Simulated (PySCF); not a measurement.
**Finite-field polarisability of Ir (iridium, neutral)**

[Xe] 4f14 5d7 6s2, high-spin 4F determinant. All numbers are calculated (PySCF 2.14, scalar relativity through the core potential, in aug-cc-pwCVDZ-PP with ECP60MDF (6s6p5d3f, 70 functions)). Frozen: 5s2 5p6. Energy changes in a uniform field (μhartree):

```json
{"axis": "x", "F (au)": "0.0018", "HF": "-103.660", "MP2": "-59.672", "CCSD": "-79.910", "CCSD(T)": "-78.463"}
{"axis": "x", "F (au)": "0.0036", "HF": "-415.214", "MP2": "-238.386", "CCSD": "-319.856", "CCSD(T)": "-314.028"}
{"axis": "y", "F (au)": "0.0018", "HF": "-103.660", "MP2": "-59.672", "CCSD": "-79.910", "CCSD(T)": "-78.463"}
{"axis": "y", "F (au)": "0.0036", "HF": "-415.214", "MP2": "-238.386", "CCSD": "-319.856", "CCSD(T)": "-314.028"}
{"axis": "z", "F (au)": "0.0018", "HF": "-103.649", "MP2": "-59.703", "CCSD": "-79.908", "CCSD(T)": "-78.462"}
{"axis": "z", "F (au)": "0.0036", "HF": "-415.041", "MP2": "-238.892", "CCSD": "-319.838", "CCSD(T)": "-314.020"}
```

**Question.** Derive α along x at CCSD(T) from the two fields.

**Answer.** With ΔE = −αF²/2 − γF⁴/24, α = −(16 ΔE(F) − ΔE(2F))/(6F²) = 48.42 bohr³.

**Question.** And the mean polarisability at each level?

**Answer.** HF 63.96, MP2 36.85, CCSD 49.32, CCSD(T) 48.42 bohr³. Reference: 54 ± 7 bohr³ (recommended; Schwerdtfeger and Nagle, table of static dipole polarizabilities (2023 update)).

Spin-orbit coupling, absent here, splits the open shell strongly.

A double-zeta set is small for polarisabilities.
